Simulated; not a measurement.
Values are calculated unless marked as measured or tabulated.
All-electron atom: Se I in [Ar] 3d10 4s2 4p4 (the NIST ground configuration). Level of theory: scalar-relativistic Kohn-Sham, PBE, spin-polarised, spherical densities, finite nucleus; open shells are filled with parallel spins first; Fermi nuclear charge, rms radius 4.14 fm (a radial shooting solver on a logarithmic mesh with Libxc functionals).

Normalised radial functions P(r) = r R(r), r in bohr:

r,4s down
0.002224,0.0353
0.003372,0.0507
0.00507,0.0708
0.007625,0.0957
0.01147,0.1227
0.01738,0.1442
0.02614,0.1432
0.03931,0.0964
0.05958,-0.0179
0.0896,-0.1705
0.1347,-0.2511
0.2026,-0.1043
0.3072,0.2475
0.4619,0.3958
0.6946,0.0117
1.053,-0.6110
1.583,-0.8314
2.381,-0.5505
3.581,-0.1904
5.428,-0.0293
8.163,-0.0016

4s down: eigenvalue -16.354 eV, 3 radial nodes at r = 0.0565, 0.232, 0.700 bohr, <r> = 1.79 bohr, 90 % of the charge inside 2.70 bohr.

The calculation behind this took 0.24 s of wall time on one thread of Arm Neoverse N1. The host was shared, so the time is rough.
